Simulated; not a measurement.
Bond length: PBE against B3LYP (VWN5) for 12 species with Si–H bonds (Å; each level at its own relaxed geometries; where no basis is named, def2-TZVP; DFT functionals carry a dispersion term only where D3 is named).

| species | quantity | PBE | B3LYP (VWN5) | PBE − B3LYP (VWN5) |
|---|---|---|---|---|
| C2H7NSi (SMILES [H]/N=C\[SiH2]C), singlet | mean Si–H bond | 1.500 | 1.486 | +0.014 |
| CH6F2Si2 (SMILES FC[SiH2][SiH2]F), singlet | mean Si–H bond | 1.497 | 1.484 | +0.014 |
| ClH5OSi2 (SMILES [SiH3]O[SiH2]Cl), singlet | mean Si–H bond | 1.491 | 1.477 | +0.014 |
| C2H6Si (SMILES C=C[SiH3]), singlet | mean Si–H bond | 1.497 | 1.484 | +0.013 |
| CH4Cl2Si (SMILES C[SiH](Cl)Cl), singlet | mean Si–H bond | 1.487 | 1.473 | +0.015 |
| H8O2Si3 (SMILES O[Si@@H]([SiH3])O[SiH3]), singlet | mean Si–H bond | 1.496 | 1.483 | +0.013 |
| C2H10OSi2 (SMILES C[SiH2][Si@@H](C)O), singlet | mean Si–H bond | 1.505 | 1.491 | +0.013 |
| CH4F2Si2, F[SiH](F)C=[SiH2] (C1), singlet | mean Si–H bond | 1.487 | 1.473 | +0.014 |
| F2H6Si3 (SMILES F[SiH2][Si@@H](F)[SiH3]), singlet | mean Si–H bond | 1.497 | 1.484 | +0.014 |
| CH(SiH3)3, singlet | mean Si–H bond | 1.497 | 1.484 | +0.013 |
| H8O3Si3 (SMILES O[SiH2][Si@H](O)O[SiH3]), singlet | mean Si–H bond | 1.497 | 1.484 | +0.014 |
| F2H4OSi2 (SMILES F[SiH2]O[SiH2]F), singlet | mean Si–H bond | 1.486 | 1.472 | +0.014 |

Over these rows PBE lies above B3LYP (VWN5) in 12 and below it in 0. Mean signed difference +0.014 Å (median +0.014), mean absolute 0.014 Å. Range: +0.013 (C2H6Si (SMILES C=C[SiH3]), singlet) to +0.015 (CH4Cl2Si (SMILES C[SiH](Cl)Cl), singlet); nearest: C2H6Si (SMILES C=C[SiH3]), singlet; H8O2Si3 (SMILES O[Si@@H]([SiH3])O[SiH3]), singlet; C2H10OSi2 (SMILES C[SiH2][Si@@H](C)O), singlet; CH(SiH3)3, singlet.

B3LYP (VWN5) is itself an approximate functional, so these are differences between two approximations. How the rows were picked: each rests on the lowest structure that B3LYP (VWN5) found for a species, here main-group singlets alone whose bonds of this kind lie within 0.06 Å of each other, and only if it has the bonds drawn (isomer and cluster sets apart). 41 such values of this class stand on points that pass the checks (modes over 15 cm⁻¹, clear bonding, no singlet with degenerate open orbitals and, where defined, T1 under 0.022 for singlets or 0.03 for open shells and <S²> within 0.1 of the pure value); species with a large T1 in CCSD(T) are not taken. For 39 of them PBE reaches like points (same bonds, angles within 12°, torsions within 30°, angle sums at three-coordinate atoms within 8°) that pass too; the other 2 are left out, so the spread may be understated. These 12, one a species, are a random draw from those not tabulated elsewhere. Differences are taken before rounding.
